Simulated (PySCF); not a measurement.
C3H8O2Si, SMILES OC[SiH]1COC1. Atoms are numbered in the order given.

```xyz
14

O      2.6522    -0.0484     0.5283
C      1.7349     0.0889    -0.5643
Si     0.0084     0.4846     0.1260
C     -1.0583    -0.9306     0.8220
O     -2.1247    -0.6040    -0.1048
C     -1.5607     0.4173    -0.9615
H      2.7455     0.8233     0.9425
H      2.0817     0.8313    -1.3121
H      1.7195    -0.8841    -1.0817
H      0.1641     1.6850     1.0015
H     -0.6793    -1.9566     0.6532
H     -1.4146    -0.8674     1.8647
H     -2.2181     1.3037    -1.0008
H     -1.4313     0.0459    -1.9965
```
Charge 0, spin multiplicity 1.

Coordinates come from a TPSSh-D3(BJ)/def2-SVP optimisation. A frequency run showed that this geometry is not a minimum. This is a generated structure with no PubChem entry under its InChIKey; it may be hypothetical. The values are those of a single conformer.

Level of theory: PySCF with ωB97X/def2-TZVP.

ESP charges are fitted to the potential on shells at 1.4 to 2.0 van der Waals radii. Atomic charges (e):

| atom | meta-Löwdin | Mulliken | ESP fit |
|---|---|---|---|
| O1 | -0.54 | -0.45 | -0.58 |
| C2 | -0.23 | -0.16 | -0.06 |
| Si3 | 0.75 | 0.31 | 0.29 |
| C4 | -0.23 | -0.16 | -0.11 |
| O5 | -0.42 | -0.29 | -0.32 |
| C6 | -0.23 | -0.17 | -0.09 |
| H7 | 0.34 | 0.32 | 0.41 |
| H8 | 0.10 | 0.11 | 0.06 |
| H9 | 0.13 | 0.13 | 0.14 |
| H10 | -0.12 | -0.04 | -0.09 |
| H11 | 0.11 | 0.10 | 0.10 |
| H12 | 0.12 | 0.11 | 0.09 |
| H13 | 0.11 | 0.11 | 0.09 |
| H14 | 0.11 | 0.10 | 0.07 |

Computed Mayer and Wiberg (Löwdin basis) orders of the bonds:
```
bond     Mayer  Wiberg
-------  -----  ------
O1–C2     0.96    1.56
C2–Si3    0.96    1.12
Si3–C4    0.97    1.07
C4–O5     0.97    1.42
Si3–C6    0.96    1.07
O5–C6     0.98    1.43
O1–H7     0.89    1.02
C2–H8     0.95    0.89
C2–H9     0.95    0.88
Si3–H10   0.96    0.90
C4–H11    0.94    0.90
C4–H12    0.95    0.91
C6–H13    0.95    0.91
C6–H14    0.94    0.90
```
